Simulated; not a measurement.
`[AlH2][O][SiH2][AlH2]` + `[SiH3][SiH]1OC[SiH2]1` → `[AlH2][SiH2][O][AlH][SiH3]` + `C1O[SiH2][SiH2]1` at 600 K and 1 bar (redistribution).

Calculated with an electronic-structure code (gas phase, PBE0-D4/def2-TZVP geometries, no zero-point term in ΔE). CCSD(T)/CBS adds triple-zeta CCSD(T) − MP2 to the extrapolated MP2 energy (def2 sets, frozen cores). One conformer a species, not always the lowest. Close contacts that the SMILES don't draw, and that count in the energies: H···Al 1.82 Å in `[AlH2][SiH2][O][AlH][SiH3]`.

| species | CCSD(T)/CBS energy (Eh) | H − E (kJ/mol) | S (J/(mol·K)) |
| --- | --- | --- | --- |
| `[AlH2][O][SiH2][AlH2]` | -851.94680 | 197.3 | 504.0 |
| `[SiH3][SiH]1OC[SiH2]1` | -985.26385 | 293.3 | 498.5 |
| `[AlH2][SiH2][O][AlH][SiH3]` | -1142.24963 | 265.9 | 511.4 |
| `C1O[SiH2][SiH2]1` | -694.98293 | 227.3 | 401.1 |

H − E and S are ideal-gas, rigid-rotor, harmonic terms from PBE0-D4/def2-TZVP, for one conformer and one mirror image of each species. 1 Eh = 2625.50 kJ/mol, R = 8.31446 J/(mol·K).

Task: By hand: ΔE, ΔH, ΔS and ΔG.

Result: ΔE = (-1142.24963) + (-694.98293) − (-851.94680) − (-985.26385) = -0.02191 Eh = -57.5 kJ/mol. Δ(H − E) = 265.9 + 227.3 − 197.3 − 293.3 = 2.6, so ΔH = -54.9 kJ/mol. ΔS = 511.4 + 401.1 − 504.0 − 498.5 = -90.0 J/(mol·K). ΔG = -54.9 − 600 × (-90.0)/1000 = -0.9 kJ/mol.

Task: By hand: the equilibrium constant, and the temperature at which ΔG would vanish if ΔH and ΔS stayed fixed.

Result: log₁₀ K = −ΔG/(RT ln 10) = 0.1. ΔG = 0 at ΔH/ΔS = 610 K.

TΔS isn't small against ΔH here. The sign of ΔG lies within the doubt. A doubt of 5 kJ/mol in ΔE shifts log₁₀ K by 0.4 here. Other conformers and mirror images would add mixing entropy, several J/(mol·K) or more a flexible species. Modes under 60 cm⁻¹, often nearly free rotors, make the harmonic entropy too high. These are equilibria of isolated gas molecules and say nothing of rates. Largest T1 diagnostic: 0.015 (customary marks: 0.02 for closed shells, 0.045 for open ones).

Wall-clock times of runs on species here (10 to 13 atoms): PBE0-D4/def2-TZVP relaxation (4 runs), 43 to 71 s each; PBE0-D4/def2-TZVP vibrational analysis (4 runs), 2.5 to 5 min each. They ran on 2 to 4 threads of Arm Neoverse V1 or Arm Neoverse V2 (where recorded). Some hosts were shared, and the program was a development build.
